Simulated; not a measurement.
Total energies of Co tetraethynylporphyrin (C₂₈H₁₂CoN₄) from the program at r2SCAN-D4/def2-SVP, gas phase (1 Eh = 27.2114 eV = 2625.5 kJ/mol). The reference geometry is relaxed at PBE-D4/def2-SVP.

| state | geometry | energy (Eh) |
| --- | --- | --- |
| charge 0 doublet | reference | -2674.02896 |
| charge -1 triplet | reference | -2674.09760 |
| charge 0 quartet | relaxed at PBE-D4/def2-SVP | -2674.01570 |
| free C atom (triplet) | – | -37.78739 |
| free N atom (quartet) | – | -54.51540 |
| free H atom (doublet) | – | -0.49921 |
| free Co atom (quartet) | – | -1382.49232 |

Single mean-field runs in def2-SVP are fitted with def2-universal-jkfit.

(1) Work out the vertical electron affinity, to the triplet.

(2) Which of the charge 0 states is lowest, and how far above it are the others?

(3) What is the binding energy per atom against free atoms?

(1) E(charge 0 doublet) − E(charge -1 triplet) = -2674.02896 − (-2674.09760) = 0.06864 Eh = 1.87 eV. The basis lacks diffuse functions, which makes affinities too small.

(2) The doublet. quartet: -2674.01570 − (-2674.02896) = 0.01326 Eh = 34.8 kJ/mol.

(3) Atoms: 28 × (-37.78739) + 4 × (-54.51540) + 12 × (-0.49921) + 1 × (-1382.49232) = -2664.59136 Eh. Binding: -2664.59136 − (-2674.02896) = 9.43760 Eh = 256.81 eV, or 5.71 eV for each of 45 atoms (no zero-point energy, no counterpoise term).

At r2SCAN-D4/def2-SVP the gap within one spin of the charge -1 triplet nearly closes, so an electron or hole may be smeared out by delocalisation error.

Run times: 3 timed runs behind this (r2SCAN-D4/def2-SVP single point; inputs of 45 atoms) needed 22 to 29 s of wall time each, on one NVIDIA H100 GPU, with 2 threads of AMD EPYC 7R13. Launch command: `dft run in.yaml --threads 2 --pin off --events-out ev --progress --plain --max-ram 32768MiB --backend cuda --devices 0, --max-vram 18GiB`. The hosts and some GPUs were shared with other jobs. The program was a development build.
